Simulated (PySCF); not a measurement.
BiCl2 (SMILES [Cl][Bi][Cl]), doublet, at a GFN2-xTB geometry (such geometries of metal compounds can be far from the true shape) (the spin is typed, not shown lowest) (core potentials on Bi).

PySCF was given this input:
```python
from pyscf import gto, scf, dft

mol = gto.M(
    atom='''
Bi    0.319358   -0.029110    0.371161
Cl    0.594212    0.414542   -2.061208
Cl   -2.153431   -0.272418    0.249068
''',
    basis='def2-svp',
    ecp={'Bi': 'def2-svp'},
    charge=0,
    spin=1,
    verbose=4,
)

mf = dft.UKS(mol)
mf.xc = 'r2scan'
mf.kernel()
mf.analyze()
```

**Question.** Predict the <S^2> from R2SCAN/def2-SVP in PySCF.

**Answer.** 0.754

**Question.** Predict the HOMO energy from R2SCAN/def2-SVP.

**Answer.** -5.46 eV

**Question.** What is the computed nuclear repulsion energy (R2SCAN/def2-SVP)?

**Answer.** 208.1854 Eh

These values belong to the state on which the SCF converged, which isn't shown to be the lowest.
